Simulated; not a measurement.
Mo(CH)(OH)3 (CH₄MoO₃). Total charge 0; singlet. Geometry r2SCAN-D4/def2-SVP; atoms count from 1.

Cartesian coordinates in Å:
```
Mo -0.1022 -0.0644 0.3485
C 0.3764 0.2371 -1.2821
H 0.6805 0.4288 -2.3178
O 1.4042 -0.8052 1.2051
H 2.2451 -0.9573 0.7551
O -1.5487 -1.2687 0.2522
H -1.8984 -1.6074 -0.5820
O -0.5956 1.6079 1.0640
H -0.5613 2.4292 0.5569
```

In the def2 sets Mo takes a core potential; there is no spin–orbit coupling. The restricted singlet is unstable towards broken spin symmetry in Hartree–Fock (as tested in another run); at PBE0-D4/def2-TZVP this wasn't settled.

(1) Estimate the Mulliken populations from the PBE0/def2-TZVP orbitals of the program.

(2) And the Mayer bond orders between bonded heavy atoms (over 0.3)?

## Answers

(1) 
| atom | charge (e) | d electrons |
| --- | --- | --- |
| Mo1 | 1.36 | 3.95 |
| C2 | -0.38 | – |
| H3 | 0.16 | – |
| O4 | -0.73 | – |
| H5 | 0.35 | – |
| O6 | -0.73 | – |
| H7 | 0.35 | – |
| O8 | -0.73 | – |
| H9 | 0.35 | – |
Mulliken values and Mayer orders depend strongly on the basis.

(2) Mo1–C2 2.77 (1.73 Å); Mo1–O4 0.97 (1.88 Å); Mo1–O6 0.97 (1.88 Å); Mo1–O8 0.97 (1.88 Å).
